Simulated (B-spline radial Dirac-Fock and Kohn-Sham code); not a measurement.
Radiative decay of the L1 hole in Fm⁷⁺

System: Fm⁷⁺, configuration [Rn] 5f7.

Calculated with a radial atomic solver, using independent-particle radiative and Coulomb Auger rates from relativistic LDA hole-state orbitals, with Dirac-Fock energies.

| line | multipole | energy (eV) | width (meV) | share (%) |
| --- | --- | --- | --- | --- |
| L1-L3 | E1 | 6718.0 | 334 | 8.77 |
| L1-M2 | E1 | 20797.5 | 1380 | 36.2 |
| L1-M3 | E1 | 22167.4 | 938 | 24.7 |
| L1-M4 | E2 | 22828.2 | 76.0 | 2.00 |
| L1-M5 | E2 | 23088.4 | 112 | 2.95 |
| L1-N2 | E1 | 25824.0 | 380 | 10.0 |
| L1-N3 | E1 | 26199.3 | 313 | 8.23 |
| L1-N4 | E2 | 26512.2 | 13.7 | 0.360 |
| L1-N5 | E2 | 26578.8 | 22.1 | 0.582 |
| L1-N7 | E3 | 27010.5 | 0.414 | 0.0109 |
| L1-O2 | E1 | 27213.3 | 102 | 2.68 |
| L1-O3 | E1 | 27310.1 | 86.7 | 2.28 |
| L1-O4 | E2 | 27437.2 | 2.89 | 0.0759 |
| L1-O5 | E2 | 27452.0 | 4.75 | 0.125 |
| L1-P2 | E1 | 27569.9 | 22.5 | 0.592 |
| L1-P3 | E1 | 27591.1 | 19.0 | 0.500 |

The listed lines hold 100.0 % of the radiative rate. The radiative width is 3.81 eV in the length form and 3.84 eV in the velocity form; the two differ because the transition energies are not eigenvalue differences of the potential that gave the orbitals.
